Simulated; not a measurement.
`[CH3][Sn]([Cl])([Cl])[Cl]` + `CC[N](C)[AlH2]` → `CC[N](C)[Sn]([Cl])([Cl])[Cl]` + `[CH3][AlH2]`  (redistribution)

Program: an electronic-structure code. Geometries: PBE0-D4/def2-TZVP. ΔE: electronic, gas phase. CCSD(T)/CBS adds triple-zeta CCSD(T) − MP2 to the extrapolated MP2 energy (def2 sets, frozen cores). This one scheme is used for every species. Functionals use def2-TZVPP. Elements past krypton have def2 core potentials. For Sn outer-core shells are correlated without core-valence functions, which leaves a few kJ/mol of doubt a bond. Each species was taken in one conformer, which may not be the lowest.

`[CH3][Sn]([Cl])([Cl])[Cl]`:

Cartesian coordinates in Å:
```
C 0.483 1.094 0.373
Sn -0.332 -0.752 -0.256
Cl 0.810 -1.635 -2.058
Cl -0.269 -2.342 1.417
Cl -2.540 -0.549 -0.901
H 1.515 0.929 0.679
H 0.441 1.792 -0.462
H -0.108 1.464 1.209
```

`CC[N](C)[AlH2]`:

Z-matrix (Å, degrees):
```
C
C 1 1.512
H 1 1.093 2 111.6
H 1 1.092 2 110.0 3 -119.7
H 1 1.093 2 111.6 3 120.6
N 2 1.446 1 114.3 3 -60.3
H 2 1.102 1 109.1 3 177.1
H 2 1.102 1 109.1 3 62.3
Al 6 1.778 2 129.2 1 0.1
C 6 1.447 2 111.1 1 -179.9
H 9 1.585 6 114.7 2 180.0
H 9 1.582 6 122.1 2 -0.0
H 10 1.099 6 111.5 2 -59.9
H 10 1.099 6 111.5 2 59.8
H 10 1.092 6 110.8 2 180.0
```

`CC[N](C)[Sn]([Cl])([Cl])[Cl]`:

```xyz
16

C     0.407    1.056   -1.643
C     0.973    0.613   -0.313
N     0.268   -0.523    0.260
C     0.880   -0.994    1.489
Sn   -1.734   -0.493    0.207
Cl   -2.574   -1.087   -1.850
Cl   -2.672    1.561    0.734
Cl   -2.529   -2.045    1.716
H    -0.605    1.466   -1.544
H     0.375    0.229   -2.354
H     1.021    1.853   -2.065
H     1.000    1.464    0.385
H     2.015    0.295   -0.452
H     0.966   -0.213    2.258
H     0.320   -1.830    1.909
H     1.890   -1.353    1.263
```

`[CH3][AlH2]`:

```xyz
7

C    -0.054    0.873    0.191
Al    0.076   -1.034   -0.196
H     0.914    1.321    0.425
H    -0.441    1.400   -0.689
H    -0.744    1.087    1.012
H     1.410   -1.648   -0.808
H    -1.160   -1.999    0.065
```

```csv
level,ΔE (kJ/mol)
PBE0-D4,92.9
r2SCAN0-D4,95.6
revPBE,99.3
MP2/CBS(def2),87.6
```

(1) What does CCSD(T)/CBS give? (Estimate.)

Largest T1 diagnostic among the species: 0.012.

Answers

(1) The calculation gave: +88.7 kJ/mol. The listed levels differ from it by 4.2, 6.9, 10.6, -1.1 kJ/mol.

Leaving LDA and LC-ωPBE aside and taking each functional with its dispersion term where it has one, the values, not all of them listed here, spread over 9.4 kJ/mol, from revPBE-D4 to B2PLYP. The D4 term adds −10.0 kJ/mol with B3LYP and −6.2 kJ/mol with PBE0; it sums over pairs of atoms, weighted by their polarisabilities, and B3LYP, whose exchange is more repulsive, gets the larger term. In def2-TZVPP, CCSD(T) changes the Hartree–Fock value by −12.9 kJ/mol (the triples alone add −3.0 kJ/mol) and MP2 changes it by −14.0 kJ/mol.

B3LYP here is the variant with VWN-RPA as its local correlation; programs differ in this.

CCSD(T)/CBS has its own doubt, a few kJ/mol and more with outer-core shells, so smaller differences from it don't rank the levels.

Wall times of runs on species here (7 to 16 atoms): revPBE-D4/def2-TZVPP single point (4 runs), 1.4 to 4.8 s each on 2 to 5 threads, plus one NVIDIA H100 GPU for one of the runs; PBE-D4/def2-TZVPP single point (4 runs), 1.3 to 7 s each on 2 to 5 threads, plus one NVIDIA H100 GPU for one of the runs; r2SCAN0-D4/def2-TZVPP single point (4 runs), 2 to 15 s each on 2 to 5 threads, plus one NVIDIA H100 GPU for one of the runs; LC-wPBE/def2-TZVPP single point (2 runs), 3.3 to 10 s each on 4 to 5 threads, plus one NVIDIA H100 GPU for one of the runs; CCSD(T)/def2-TZVPP single point (4 runs), 6 s to 8.3 min each on 2 to 5 threads, plus one NVIDIA H100 GPU for one of the runs; PBE0-D4/def2-TZVP vibrational analysis (4 runs), 36 s to 4.7 min each on 2 to 5 threads, plus one NVIDIA H100 GPU for one of the runs. They ran on AMD EPYC 7R13 or Intel Xeon Platinum 8488C (where recorded). Some hosts and some GPUs were shared, and the program was a development build.
